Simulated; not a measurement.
Reactions of `BSBS`.

Gas-phase electronic energies from the program, PBE0-D4/def2-TZVP geometries. CBS: MP2 limit from def2 TZ/QZ plus the TZ coupled-cluster correction, frozen cores. This one scheme is used for every species, atoms too. DFT in def2-TZVPP. No spin–orbit coupling; open shells (•) take unrestricted orbitals. Spin–orbit coupling would lower the free atoms: a little for B, S. Bonds to As, Br, Ge are less sure, by a few kJ/mol each and by 10 to 20 or more in all where they break to atoms, as the def2 sets lack core-valence functions. Scalar relativity is left out up to krypton. One conformer a species, not always the lowest. Close contacts that the SMILES don't draw, and that count in the energies: Br···B 2.50 Å in `B[SiH](Cl)Br`.

```tsv
reaction	PBE-D4 (eV)	PBE0-D4 (eV)	MP2/CBS(def2) (eV)
`BSBS` + `C[O][GeH3]` → `[BH2][GeH2][O]C` + `SBS`	0.92	0.92	0.98
`BSBS` + `[SiH3]C[AsH2]` → `B[AsH]C[SiH3]` + `SBS`	0.54	0.54	0.56
`BSBS` + `C[O][AlH2]` → `C[O][AlH][BH]S` + `BS`	0.69	0.72	0.88
`BSBS` → 2 B• + 4 H• + 2 S•	28.89	28.56	28.65
`BSBS` + `Cl[SiH2]Br` → `B[SiH](Cl)Br` + `SBS`	0.81	0.90	1.09
`BSBS` + `CC[O][GeH3]` → `CCOBS` + `B[S][GeH3]`	-0.96	-0.98	-0.89
`BSBS` + `CC=O` → `BSB` + `O=CCS`	1.52	1.51	1.49
```

Problem. Give the CCSD(T)/CBS values in the same order. (Best estimate.)

Solution. Computed: 0.91, 0.54, 0.76, 28.13, 1.03, -0.93, 1.46 eV.

Largest T1 diagnostic: 0.015, for `BSBS`.

Wall times of runs on species here (5 to 12 atoms): PBE-D4/def2-TZVPP single point (17 runs), 0.66 to 7.5 s each; PBE0-D4/def2-TZVP vibrational analysis (13 runs), 8 s to 3.5 min each. They ran on 2 to 4 threads of various AMD EPYC, Arm Neoverse and Intel Xeon processors (where recorded). Some hosts were shared, so the times are rough. The program was a development build.
